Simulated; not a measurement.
Values are calculated unless marked as measured or tabulated.
All-electron atom: Cf in [Rn] 5f9 6d1 7s2 (not the ground configuration). Code: a radial shooting solver on a logarithmic mesh with Libxc functionals. Model: Dirac Kohn-Sham, PBE, spin-unpolarised, spherical densities, finite nucleus; open shells fill j = l - 1/2 first; Fermi nuclear charge, rms radius 5.84 fm (estimated from 0.836 A^(1/3) + 0.57 fm).

Spin-orbit splittings of the eigenvalues, e(l+1/2) - e(l-1/2), with zeta = 2 splitting/(2l+1) and mean radii in bohr:

shell  occ.  splitting (eV)  zeta (eV)  <r> j=l-1/2  <r> j=l+1/2
2p        6               ?          ?      0.04100      0.05209
3p        6            1233      822.2       0.1250       0.1448
3d       10           240.6      96.24       0.1244       0.1301
4p        6           331.7      221.1       0.2858       0.3239
4d       10           59.54      23.81       0.3182       0.3293
4f       14           16.32      4.662       0.3131       0.3185
5p        6           84.30      56.20       0.6088       0.6891
5d       10           12.56      5.025       0.7568       0.7844
5f        9           1.702     0.4863        1.135        1.175
6p        6           13.45      8.967        1.442        1.708
6d        1          0.5774     0.2310        3.069        3.410

Estimate the 2p splitting.

Answer. 5266 eV (zeta = 3510 eV).

The run behind this took 0.2 s of wall time on one thread (processor not recorded).
